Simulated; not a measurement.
All-electron atom: the titanium ion Ti+ in [Ar] 3d2 4s1.

Method: non-relativistic Kohn-Sham, PBEsol, spin-polarised, spherical densities, point nucleus; open shells are filled with parallel spins first; computed with a radial shooting solver on a logarithmic mesh with Libxc functionals.

Energy parts (eV):
part                      energy
total                 -23072.906
kinetic                23049.744
electron-nucleus      -54533.571
Hartree                 9515.471
exchange-correlation   -1104.549

Orbitals (lengths in bohr, moments of r in powers of bohr; <r^-3> diverges for s and p1/2; r(max) is where P^2 peaks):
[
 {"orbital": "1s up", "occ.": "1", "eigenvalue (eV)": "-4837.814", "<r^-3>": "-", "<1/r>": "21.51", "<r>": "0.07023", "r(max)": "0.04617"},
 {"orbital": "1s down", "occ.": "1", "eigenvalue (eV)": "-4837.787", "<r^-3>": "-", "<1/r>": "21.51", "<r>": "0.07023", "r(max)": "0.04617"},
 {"orbital": "2s up", "occ.": "1", "eigenvalue (eV)": "-537.5165", "<r^-3>": "-", "<1/r>": "4.486", "<r>": "0.3281", "r(max)": "0.2716"},
 {"orbital": "2s down", "occ.": "1", "eigenvalue (eV)": "-536.8890", "<r^-3>": "-", "<1/r>": "4.490", "<r>": "0.3278", "r(max)": "0.2715"},
 {"orbital": "2p up", "occ.": "3", "eigenvalue (eV)": "-450.3374", "<r^-3>": "257.4", "<1/r>": "4.425", "<r>": "0.2912", "r(max)": "0.2206"},
 {"orbital": "2p down", "occ.": "3", "eigenvalue (eV)": "-449.8516", "<r^-3>": "257.9", "<1/r>": "4.429", "<r>": "0.2909", "r(max)": "0.2205"},
 {"orbital": "3s up", "occ.": "1", "eigenvalue (eV)": "-69.5837", "<r^-3>": "-", "<1/r>": "1.382", "<r>": "1.016", "r(max)": "0.8760"},
 {"orbital": "3s down", "occ.": "1", "eigenvalue (eV)": "-67.6998", "<r^-3>": "-", "<1/r>": "1.383", "<r>": "1.015", "r(max)": "0.8761"},
 {"orbital": "3p up", "occ.": "3", "eigenvalue (eV)": "-46.6737", "<r^-3>": "29.57", "<1/r>": "1.259", "<r>": "1.090", "r(max)": "0.9043"},
 {"orbital": "3p down", "occ.": "3", "eigenvalue (eV)": "-44.7668", "<r^-3>": "29.58", "<1/r>": "1.260", "<r>": "1.088", "r(max)": "0.9042"},
 {"orbital": "3d up", "occ.": "2", "eigenvalue (eV)": "-12.2705", "<r^-3>": "2.045", "<1/r>": "0.8983", "<r>": "1.504", "r(max)": "0.9750"},
 {"orbital": "4s up", "occ.": "1", "eigenvalue (eV)": "-10.8900", "<r^-3>": "-", "<1/r>": "0.4156", "<r>": "3.134", "r(max)": "2.732"},
 {"orbital": "3d down", "occ.": "0", "eigenvalue (eV)": "-10.2441", "<r^-3>": "2.077", "<1/r>": "0.9043", "<r>": "1.491", "r(max)": "0.9732"}
]

The highest occupied level is 4s up at -10.890 eV. Spin moment in Bohr magnetons: 3. Virial ratio -V/T = 2.00100. The electron density at the nucleus is 7124 e/bohr^3. Summed over all electrons, <r^2> = 28.71 bohr^2, which gives a Langevin (diamagnetic) susceptibility term of -22.7 x 10^-6 cm^3/mol. The spin density at the nucleus is 3.446 e/bohr^3 (1s 0.034, 2s -0.475, 3s 0.044, 4s 3.843), a Fermi contact field of 181 T.

Run time: the calculation behind this took 0.14 s of wall time on one thread (processor not recorded).
